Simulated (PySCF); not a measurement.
The PySCF input:
```python
from pyscf import gto, scf

mol = gto.M(
    atom='''
O     0.00000000    0.00000000    0.00000000
''',
    basis='aug-cc-pvdz',
    spin=2,
    verbose=4,
)

mf = scf.UHF(mol)
mf.kernel()
mf.analyze()
```

Give the <S^2> at the level HF/aug-cc-pVDZ (PySCF).

2.008

What is the computed HOMO energy (HF/aug-cc-pVDZ)?

-14.15 eV

What dipole moment does HF/aug-cc-pVDZ give?

0.00 D

Estimate the number of basis functions that HF/aug-cc-pVDZ returns for this input.

23

These values belong to the state on which the SCF converged, which isn't shown to be the lowest.
